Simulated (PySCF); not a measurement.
## `InChI=1S/C8H10Si/c9-8-6-4-2-1-3-5-7-8/h1-7H,9H3/b2-1-,3-1?,4-2?,5-3-,6-4-,7-5?,8-6?,8-7+`

Molfile (atoms numbered from 1):
```
C8H10Si
     RDKit          3D

 19 19  0  0  0  0  0  0  0  0999 V2000
    2.7672   -0.4820   -0.5015 Si  0  0  0  0  0  4  0  0  0  0  0  0
    1.0760   -0.0062    0.1706 C   0  0  0  0  0  0  0  0  0  0  0  0
    0.5942    1.2306   -0.0657 C   0  0  0  0  0  0  0  0  0  0  0  0
   -0.6829    1.7881    0.3978 C   0  0  0  0  0  0  0  0  0  0  0  0
   -1.9048    1.2799    0.1687 C   0  0  0  0  0  0  0  0  0  0  0  0
   -2.2302    0.0475   -0.5584 C   0  0  0  0  0  0  0  0  0  0  0  0
   -1.7586   -1.1851   -0.3084 C   0  0  0  0  0  0  0  0  0  0  0  0
   -0.8225   -1.5588    0.7573 C   0  0  0  0  0  0  0  0  0  0  0  0
    0.3879   -1.0265    0.9860 C   0  0  0  0  0  0  0  0  0  0  0  0
    3.6775   -0.8770    0.6200 H   0  0  0  0  0  0  0  0  0  0  0  0
    3.3570    0.6817   -1.2305 H   0  0  0  0  0  0  0  0  0  0  0  0
    2.6651   -1.6515   -1.4277 H   0  0  0  0  0  0  0  0  0  0  0  0
    1.2242    1.9359   -0.6255 H   0  0  0  0  0  0  0  0  0  0  0  0
   -0.6226    2.7694    0.8848 H   0  0  0  0  0  0  0  0  0  0  0  0
   -2.7680    1.8783    0.4868 H   0  0  0  0  0  0  0  0  0  0  0  0
   -3.0025    0.1483   -1.3313 H   0  0  0  0  0  0  0  0  0  0  0  0
   -2.1750   -2.0156   -0.8920 H   0  0  0  0  0  0  0  0  0  0  0  0
   -1.1397   -2.3937    1.3950 H   0  0  0  0  0  0  0  0  0  0  0  0
    0.9809   -1.4553    1.8046 H   0  0  0  0  0  0  0  0  0  0  0  0
  1  2  1  0
  2  3  2  0
  3  4  1  0
  4  5  2  0
  5  6  1  0
  6  7  2  0
  7  8  1  0
  8  9  2  0
  9  2  1  0
  1 10  1  0
  1 11  1  0
  1 12  1  0
  3 13  1  0
  4 14  1  0
  5 15  1  0
  6 16  1  0
  7 17  1  0
  8 18  1  0
  9 19  1  0
M  END
```

Computed with PySCF 2.14.0, quadratic response CAM-B3LYP/aug-cc-pVDZ first hyperpolarisability, Taylor convention, gas phase. Geometry: PBE0-D3(BJ)/def2-SVP.

Give the tensor of the static β(0;0,0) in the axes of these coordinates.

In au, Taylor convention; rows are the first index (the induced dipole):
|  | xx | yy | zz | xy | xz | yz |
| --- | --- | --- | --- | --- | --- | --- |
| x | -169.3 | -5.6 | -9.5 | +38.5 | +45.8 | +8.8 |
| y | +38.5 | -6.8 | +19.8 | -5.6 | +8.8 | -7.4 |
| z | +45.8 | -7.4 | -20.1 | +8.8 | -9.5 | +19.8 |

Norm of βᵢ = ⅓ Σⱼ (βᵢⱼⱼ + βⱼᵢⱼ + βⱼⱼᵢ): 192.3 au, hyper-Rayleigh value 82.6 au.

The PySCF run behind this (19 atoms in its input) needed 2.2 min (wall time) on one thread of Intel Xeon Platinum 8488C, with a peak memory of 1.3 GiB. The host was shared with other jobs.
